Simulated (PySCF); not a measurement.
Choosing a molecule for a target property.

All species are isolated and taken at one optimised geometry, non-relativistic unless stated. Electronic properties by PySCF.

The conformers computed, where there is a choice (atom-mapped SMILES and torsion angles):
- `[CH3:1][CH2:2][CH2:3]/[CH:4]=[CH:5]/[c:6]1[c:7]([F:8])[c+:9]1[CH2:10][F:11]`: C1–C2–C3–C4 176°, C2–C3–C4–C5 125°, C4–C5–C6–C7 180°, C7–C9–C10–F11 180°
- `[CH3:1][P:2]([CH3:3])[c:4]1[cH:5][cH:6][cH:7][cH:8][c:9]1[F:10]`: C1–P2–C4–C5 15°
- `[CH3:1][CH2:2][CH2:3][CH2:4][P+:5]([CH3:6])([CH3:7])[PH2:8]`: C1–C2–C3–C4 -69°, C2–C3–C4–P5 179°, C3–C4–P5–C6 -79°, H–P8–P5–C4 -88°, H–P8–P5–C4 179°
- `[CH2:1]=[C:2]([Cl:3])[CH2:4][O:5][SiH2:6][SiH:7]([CH3:8])[CH3:9]`: C1–C2–C4–O5 1°, C2–C4–O5–Si6 -176°, C4–O5–Si6–Si7 180°, O5–Si6–Si7–C8 -63°
- `[F:1][CH:2]1[CH:3]=[CH:4][P:5]([CH:6]2[CH2:7][CH2:8]2)[CH:9]=[CH:10]1`: C4–P5–C6–C7 -97°

The conformers of `N#C[C@H]1CC[SiH2]/C1=C/F` and `F[Si@@H]1SC[C@H](C(F)(F)F)S1` aren't listed.

Question: Wanted: HOMO energy between -12.5 eV and -7.8 eV (PBE0/pcSseg-1) and HOMO–LUMO gap above 6.6 eV (PBE0/pcSseg-1), at GFN2-xTB geometries. Which candidate meets both?
A. `C[P+](P)(CCCC)C`
B. `F[Si@@H]1SC[C@H](C(F)(F)F)S1`
C. `CCC/C=C/C1=C(F)[C+]1CF`
D. `C=C(Cl)CO[SiH2][SiH](C)C`
E. `C(=C1\[SiH2]CC[C@@H]1C#N)/F`
F. `C1C(C=CP(C2CC2)C=1)F`
G. `CP(C)c1ccccc1F`

Answer: E. Computed values:
```csv
species,HOMO energy,HOMO–LUMO gap
C[P+](P)(CCCC)C,-12.61 eV,7.92 eV
CCC/C=C/C1=C(F)[C+]1CF,-12.38 eV,5.30 eV
C(=C1\[SiH2]CC[C@@H]1C#N)/F,-7.90 eV,7.14 eV
F[Si@@H]1SC[C@H](C(F)(F)F)S1,-7.64 eV,6.80 eV
C=C(Cl)CO[SiH2][SiH](C)C,-7.39 eV,7.04 eV
C1C(C=CP(C2CC2)C=1)F,-6.67 eV,6.33 eV
CP(C)c1ccccc1F,-6.46 eV,5.85 eV
```

Timing: 7 timed runs behind this (PBE0/pcSseg-1 NMR shielding; inputs of 14 to 25 atoms) took 38 s to 1.9 min of wall time each (median 82 s), on one thread of various Arm Neoverse and Intel Xeon processors (where recorded). Some hosts were shared with other jobs, which can slow a run.
